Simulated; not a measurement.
Program: an electronic-structure code.

The input (input.yaml):

```yaml
crystal:
  periodic: [false, false, false]
  atoms:
    - { symbol: Ga, position_ang: [0.022715, -0.023944, -0.028719] }
    - { symbol: O, position_ang: [-0.040923, -0.12473, 1.751678] }
    - { symbol: H, position_ang: [-0.933903, -0.168036, 2.119854] }
    - { symbol: H, position_ang: [1.363031, 0.052574, -0.794005] }
    - { symbol: Cl, position_ang: [0.172715, 0.076056, -0.028719] }
basis:
  gaussian: { orbitals: def2-mTZVP }
hamiltonian:
  xc: b3lyp
  dispersion: d4
md:
  timestep: 0.25
  n_steps: 25
  ensemble: nvt_langevin
  temperature: 300.0
  initial_velocities: maxwell_boltzmann
  seed: 976890
  friction: 0.02
  masses: [{ species: H, mass: 3.016 }]
```

Launched with:

```bash
$ dft run input.yaml --threads 1 --pin off --max-ram 2048MiB --backend cpu --events-out ev --progress --plain --runs-dir out
```

Question: What happens when this is run, and what is wrong with the input?

Answer: The last atom was typed 0.18 Å from the first. The program accepted the input, but its numbers aren't properties of this system. The calculation hadn't finished when its time ran out.

```
md step     0: t =     0.00 fs  T =   240.0 K  F+E_penalty+E_count = -53591.55075902 eV  E_kin = 0.155112 eV  (67 SCF iters)
md step     1: t =     0.25 fs  T = 99843719.6 K  F+E_penalty+E_count = -66979.47458594 eV  E_kin = 64528.995462 eV  (54 SCF iters)
[... lines left out ...]
Error: SIGTERM received: run cancelled behind 167 evaluations of the mean field
```

The B3LYP-D4/def2-mTZVP dynamics run behind this (5 atoms in its input) was stopped at its time limit after 90 s of wall time on one thread of AMD EPYC 7R43 (Zen 3), with a peak memory of 0.21 GiB. The host was shared, so the time is rough. The program was a development build.
